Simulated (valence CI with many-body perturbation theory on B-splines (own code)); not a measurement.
# Ladder of approximations for Lr³⁹⁺

Computed by relativistic CI+MBPT: four valence electrons over a frozen Dirac-Fock core [Kr] 4d10 4f14, radial functions for each j: 11 s, 11 p, 9 d, 7 f, 5 g, 2 h, 1 i, with the one-electron correlation potential Σ1, the two-electron term Σ2, the three-electron term Σ3, Breit, model QED; selected CI, second order for the rest (own B-spline code, finite nucleus).

The last digits are not significant, and no measured levels were compared; by estimate large intervals hold to a few tenths of a per cent, small ones and those within an open d or f shell to about a per cent. The list stops below the first excitations out of the core.

Each rung adds one term. CI alone is the Dirac-Coulomb CI over the frozen core; QED comes last and gives the full result, which names the levels. Energies are above (5s^2 5p1/2^2) J=0 on the same rung, in cm⁻¹.

Levels are named by their leading jj configuration (3d3/2^4 stands for four electrons in 3d with j = 3/2), which in mixed levels can hold well under half, so a name can repeat and another be missing.

| Level | CI alone |
| --- | --- |
| (5s^2 5p1/2 5p3/2) J=1 | 1197950 |
| (5s^2 5p1/2 5p3/2) J=2 | 1224090 |
| (5s 5p1/2^2 5p3/2) J=2 | 1931230 |
| (5s 5p1/2^2 5p3/2) J=1 | 2023430 |

Question: What do these energies become with core correlation, Breit and QED?

Answer: (5s^2 5p1/2 5p3/2) J=1 1197350 (-591); (5s^2 5p1/2 5p3/2) J=2 1222570 (-1520); (5s 5p1/2^2 5p3/2) J=2 1930370 (-861); (5s 5p1/2^2 5p3/2) J=1 2014580 (-8856).

Question: How does the ionisation energy move along the ladder, and which term matters most?

Answer: CI alone 1589.5, + Σ1 1592.8, + Σ2 1594.0, + Σ3 1593.9, + Breit 1591.0, + QED 1590.8 eV. The largest step is Σ1, 3.3 eV. NIST lists 1570 ± 80 eV (theoretical).

Timing: the calculation behind this took 3 min (wall time) on one thread of Intel Xeon Platinum 8488C (Sapphire Rapids). The host was shared with other jobs, which can slow a run.
